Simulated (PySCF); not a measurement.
Stepwise substitution at one centre (In Cl-N(CH3)2). Gas-phase values, no solvent. One relaxed conformer stands for each flexible species; it need not be the lowest. Strings in code marks are SMILES.

Method: PBE-D3(BJ)/def2-TZVP // PBE0-D3(BJ)/def2-SVP (PySCF 2.14.0). Excitations are Tamm–Dancoff values on a coarser integration grid. The basis has no diffuse functions, so Rydberg states are missing or too high.

```
species                                                                                                     HOMO–LUMO gap (eV)  T1 excitation (TDA) (eV)
----------------------------------------------------------------------------------------------------------  ------------------  ------------------------
0 of 3 Cl replaced by N(CH3)2 (`[Cl][In]([Cl])[Cl]`)                                                                         …                      3.88
1 of 3 Cl replaced by N(CH3)2 (`[Cl][In]([Cl])[N](C)C` (C–N–In–Cl torsion 180°))                                          2.38                      2.20
2 of 3 Cl replaced by N(CH3)2 (`[N](C)(C)[In]([Cl])[N](C)C` (C–N–In–Cl torsion -4°, Cl–In–N–C torsion 4°))                2.54                      2.37
3 of 3 Cl replaced by N(CH3)2                                                                                                …                      2.61
```

Q: Some entries are withheld; supply them.

A: 
- 0 of 3 Cl replaced by N(CH3)2 (`[Cl][In]([Cl])[Cl]`), HOMO–LUMO gap (eV): 4.03
- 3 of 3 Cl replaced by N(CH3)2, HOMO–LUMO gap (eV): 2.77
